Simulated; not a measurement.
Species: the meitnerium ion Mt1.5+. Configuration: [Rn] 5f14 7s2 6d(up 3, down 2.5) (fractional occupations, a model configuration).

Method: scalar-relativistic Kohn-Sham, r2SCAN, spin-polarised, spherical densities, finite nucleus; meta-GGA in the generalised Kohn-Sham scheme; Fermi nuclear charge, rms radius 6.02 fm (estimated from 0.836 A^(1/3) + 0.57 fm); computed with a radial shooting solver on a logarithmic mesh with Libxc functionals.

Energy parts (eV):
part                       energy
total                 -1186257.29
kinetic                1534485.38
electron-nucleus      -3127961.83
Hartree                 424817.44
exchange-correlation    -17598.28

Orbitals (lengths in bohr, moments of r in powers of bohr; r(90%) holds 90 % of the orbital's charge):
orbital,occ.,eigenvalue (eV),r(90%)
1s down,1,-178666.4,0.0196
1s up,1,-178666.4,0.0196
2s up,1,-35939.88,0.0685
2s down,1,-35939.85,0.0685
2p up,3,-27526.73,0.0709
2p down,3,-27526.71,0.0709
3s up,1,-9584.602,0.166
3s down,1,-9584.598,0.166
3p up,3,-7325.261,0.182
3p down,3,-7325.257,0.182
3d up,5,-5867.758,0.173
3d down,5,-5867.744,0.173
4s up,1,-2710.901,0.344
4s down,1,-2710.885,0.344
4p up,3,-1977.521,0.386
4p down,3,-1977.511,0.386
4d up,5,-1419.963,0.407
4d down,5,-1419.948,0.407
4f up,7,-891.1504,0.402
4f down,7,-891.1345,0.402
5s up,1,-692.0781,0.675
5s down,1,-692.0285,0.675
5p up,3,-452.0944,0.781
5p down,3,-452.0548,0.781
5d up,5,-251.7294,0.902
5d down,5,-251.6975,0.902
6s up,1,-130.0752,1.41
6s down,1,-129.9291,1.41
6p up,3,-67.9877,1.80
6p down,3,-67.6573,1.79
5f up,7,-67.1915,1.18
5f down,7,-67.1256,1.18
7s up,1,-21.3218,3.49
7s down,1,-21.0283,3.51
6d up,3,-20.8239,2.73
6d down,2.5,-20.4117,2.75

The highest occupied level is 6d down at -20.412 eV. Summed over all electrons, <r^2> = 66.93 bohr^2, which gives a Langevin (diamagnetic) susceptibility term of -53 x 10^-6 cm^3/mol. The electron density at the nucleus is 3.074e+07 e/bohr^3 (large components only). The density falls to 0.001 e/bohr^3 at r = 4.10 bohr. The spin density at the nucleus is 8.03 e/bohr^3 (1s 0.10, 2s -2.00, 3s 1.09, 4s 2.28, 5s -0.07, 6s -27.98, 7s 34.62). Spin moment in Bohr magnetons: 0.5.

Time and hardware: the run behind this took 0.44 s on one thread (processor not recorded).
